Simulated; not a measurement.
Results of a calculation; reference values are marked as such.
Species: the barium ion Ba+. Configuration: [Xe] 6s1. Code: a radial shooting solver on a logarithmic mesh with Libxc functionals. Model: Dirac Kohn-Sham, revPBE, spin-unpolarised, spherical densities, finite nucleus; Fermi nuclear charge, rms radius 4.8378 fm.

Normalised radial functions P(r) = r R(r) (large component), r in bohr:

```
   r/bohr * 5s1/2 (the largest magnitude, 0.897, reaches the edge; | marks zero)
 0.001925                             | *
  0.00261                             | *
 0.003537                             | *
 0.004832                             |  *
 0.006548                             |   *
 0.008874                             |   *
  0.01212                             |   *
  0.01643                             |   *
  0.02227                             |  *
  0.03042                             *
  0.04123                          *  |
  0.05588                       *     |
  0.07634                      *      |
   0.1035                         *   |
   0.1402                             |  *
   0.1916                             |        *
   0.2596                             |       *
   0.3518                          *  |
   0.4807               *             |
   0.6514                  *          |
   0.8829                             |      *
    1.197                             |                       *
    1.635                             |                          *
    2.215                             |                *
    3.002                             |      *
    4.102                             |*
    5.559                             *
    7.534                             *
    10.29                             *
    13.95                             *
```

5s1/2: eigenvalue -39.271 eV, 4 radial nodes at r = 0.0316, 0.125, 0.331, 0.798 bohr, <r> = 1.64 bohr, 90 % of the charge inside 2.36 bohr.

Cost: the run behind this took 0.13 s of wall time on one thread (processor not recorded).
